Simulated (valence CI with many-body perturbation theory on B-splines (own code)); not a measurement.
**A CI+MBPT run for Hs V**

Computed by relativistic CI+MBPT: four valence electrons over a frozen Dirac-Fock core [Rn] 5f14, a basis of 6 s, 6 p, 5 d, 5 f, 1 g functions for each j, with the one-electron correlation potential Σ1 (screened to all orders), the two-electron term Σ2, the three-electron term Σ3, Breit, model QED; selected single and double excitations, second order for the rest, scaled by the run's own slope (own B-spline code, finite nucleus).

Command, and the settings that its task file holds:

```sh
python run_cv.py task.json out
```

```
atom Hs  Z=108  mass_number=269  rms_radius_fm=5.9666
core [Rn] 5f14
valence 6d4
avg = 1
basis = S
breit = 1
cap = 10000
capref = 1200
cscale = 1
de = 0.0
dress = 0
eps = 2e-08
extrap = 1
h = 0.27
hh = 1
l2 = 3
lcore = 6
maxit = 60
n2 = 5
natural = 1
nlev = 20
nno = [3, 3, 3, 3, 1]
nroot = 26
nsp = [3, 3, 2, 2, 0]
pt2 = 1
qed = 1
rmax = 2.76
rpa = 1
s1 = 1
s2 = 1
s3 = 1
screen = 1
tol = 2e-05
whole = 1
```

It took 63 s on 1 thread of Arm Neoverse V1, with other jobs on the host.

Log. The first blocks belong to the next ion, which gives the ionisation energy. Fields: 2J, parity (1 odd), roots, reference size, generating configurations, candidates as configurations/state functions, variational space P, stored matrix elements, Davidson steps; e2 is the range of second-order energies in hartree. The first line gives the box (bohr), its intervals, the orbitals and the steps of their self-consistent field. Window is the range of levels sought, series limit the energy at which the first omitted orbital would enter, core excitation an estimate of the first excitation out of the core, left out the lowest levels not solved, and shifts from estimates the range by which levels moved from their first estimate, all in cm⁻¹.

```
rmax 2.8 intervals 56 orbitals 40 references ['6d4', '6d3 7s'] scf 5 t 0.9
2J=3 par=0 roots 2 ref 37 generators 5 cand 1112/2413 P 321/731 nnz 0 it 0
2J=3 par=0 roots 2 ref 37 generators 18 cand 2512/5744 P 545/1252 nnz 0 it 0
   second order: generators 25 cand 2689/6046 e2 -0.00001 -0.00000
reference levels 34, estimated 5, window 25297 1/cm; series limit 25297, core excitation 315602
2J=0 par=0 roots 1 ref 5 generators 4 cand 2299/4211 P 406/655 nnz 0 it 0
2J=0 par=0 roots 1 ref 5 generators 11 cand 4488/8550 P 695/1164 nnz 0 it 0
   second order: generators 17 cand 7039/15448 e2 -0.00001 -0.00001
2J=2 par=0 roots 1 ref 4 generators 6 cand 2825/14265 P 307/1333 nnz 0 it 4
2J=2 par=0 roots 1 ref 4 generators 12 cand 5898/33553 P 568/2627 nnz 1.4e+06 it 4
   second order: generators 23 cand 8983/51126 e2 -0.00002 -0.00002
2J=4 par=0 roots 1 ref 8 generators 5 cand 1821/10627 P 321/1853 nnz 0 it 4
2J=4 par=0 roots 1 ref 8 generators 16 cand 6361/52608 P 643/4140 nnz 3.3e+06 it 6
   second order: generators 30 cand 9419/76852 e2 -0.00004 -0.00004
left out: unestimated 45644, estimated 30830, shifts from estimates -36 to 0
operators 10.7
```

The Davidson iterations converged. The settings are bad on purpose, so the numbers may not be properties of the ion.

No measured spectrum was set against this ion. As an estimate, terms of the open shell hold to 2 to 4 % of their energy, and close levels can change places; different configurations can be misplaced against each other by 1,000 to 8,000 cm⁻¹. Only levels of the ground parity were solved; by the run's estimate the other parity begins above the list, which can be wrong where configurations are misplaced.

```
Valence energy                            : -9.717363 hartree
Ionisation energy                         : 43.288 eV (NIST: 51.2 ± 0.5 eV (semi-empirical))
Reference configurations for the orbitals : 6d4, 6d3 7s
Radial orbitals                           : 40
Box radius                                : 2.76 bohr
Largest variational space                 : 4140
Lowest levels                             : (6d3/2^4) J=0 0.0, (6d3/2^3 6d5/2) J=1 17807 cm⁻¹
```

Levels are named by their leading jj configuration (3d3/2^4 stands for four electrons in 3d with j = 3/2), which in mixed levels can hold well under half, so a name can repeat and another be missing.
